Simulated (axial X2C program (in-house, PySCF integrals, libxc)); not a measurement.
The numbers below are computed, except where a source is named.
**McO: input and output of an EOM-EA-CCSD run**

Program: an axial X2C code built on PySCF integrals.

Input and command:
```json
{"zs": [115, 8], "q": 0, "bas": ["dyall-acv3z", "dyall-av3z"], "r0": 2.19, "eom": "ea", "thr": -1.0, "nmax": 92, "grid": [1, 0.96, 1.045, 0.92, 1.09, 1.15]}
```
```bash
python soeom.py task.json out
```

Keys: zs atomic numbers; q charge; bas basis sets; r0 starting distance in Å; eom kind of EOM run; thr threshold in hartree for freezing inner shells (an s shell follows its p shell); nmax most natural virtual spinors; grid distances as factors.

Output at R = 2.287 Å (near the PBE0 minimum at charge 0 of the determinant lowest at the starting distance; the state shown can have its own minimum elsewhere), reference McO⁺:

```
two-component X2C + atomic mean field  HF
basis functions 252  fitting functions 1256  grid points 5079
iter        total energy     max residual
   1     -50927.264275654     3.16e+00
   2     -50927.336248811     2.92e-02
   3     -50927.343259967     6.19e-03
   4     -50927.345169306     4.30e-03
   5     -50927.345800437     2.47e-03
   6     -50927.346061829     1.02e-03
   7     -50927.346099374     8.84e-04
   8     -50927.346128753     7.61e-04
   9     -50927.346168718     5.54e-04
  10     -50927.346209052     2.02e-04
  11     -50927.346215387     3.80e-05
  12     -50927.346215526     9.42e-06
  13     -50927.346215531     1.25e-06
  14     -50927.346215531     4.01e-07
converged
one-electron -68547.29565204  Coulomb 18230.90033220  exact exchange -755.04238448  xc functional 0.00000000  nuclear repulsion 212.87408572  atomic mean-field constant -68.78259693
correlated 10  virtual 280  natural virtual 92  E(MP2) -0.220301947  MP2 remainder -0.034255741
iter   CCSD correlation   residual
   1     -0.206778704   1.46e-01
   2     -0.219235694   9.71e-02
   3     -0.229817250   7.01e-02
   4     -0.234112587   4.16e-02
   5     -0.235980669   2.00e-02
   6     -0.236543246   1.14e-02
   7     -0.236660137   7.16e-03
   8     -0.236767648   3.95e-03
   9     -0.236743316   2.17e-03
  10     -0.236785441   1.48e-03
  11     -0.236785835   1.06e-03
  12     -0.236800531   8.39e-04
  13     -0.236806412   6.71e-04
  14     -0.236808393   4.99e-04
  15     -0.236807377   3.65e-04
  16     -0.236805460   2.92e-04
  17     -0.236804375   2.37e-04
  18     -0.236805699   1.75e-04
  19     -0.236805960   1.12e-04
  20     -0.236807712   6.21e-05
  21     -0.236807643   3.41e-05
  22     -0.236807769   2.16e-05
  23     -0.236807770   1.64e-05
(T) -0.011948358  T1 0.0448  D1 0.0893  max T2 0.171
EOM-EA-CCSD roots
2*Omega      energy/Eh   energy/eV  one-particle weight
    1      -0.28773588     -7.8297      0.870
    1      -0.15748274     -4.2853      0.880
    1      -0.11863965     -3.2283      0.023
    1      -0.11205618     -3.0492      0.966
    1      -0.08858183     -2.4104      0.011
    3      -0.19157168     -5.2129      0.957
    3      -0.12610555     -3.4315      0.007
    3      -0.09138342     -2.4867      0.000
    3      -0.06382380     -1.7367      0.985
    5      -0.09173580     -2.4963      0.000
    5      -0.04995714     -1.3594      0.987
    7      -0.05260323     -1.4314      0.000
```
T1 in the output is the amplitude norm over the root of the electron number; divide by √2 for the Lee–Taylor value.

Reference electrons by ω block (each with its −ω partner): 1/2: 33, 3/2: 18, 5/2: 8, 7/2: 2. Root energies count from the CCSD energy of the reference. The reference has large amplitudes (orbital relaxation or multireference character). Roots of positive energy are unbound. The reference need not be the lowest state of its species. All roots sought are printed; those with a small one-particle weight need a further excitation, are placed far too high, and may in truth lie low or lowest. Inner shells are frozen, and levels at this size can be off by some tenths of an eV.

A run of the calculation behind this (2 atoms in its input) needed 25 s on one thread of Intel Xeon at 2.3 GHz. The host was shared, so the time is rough.
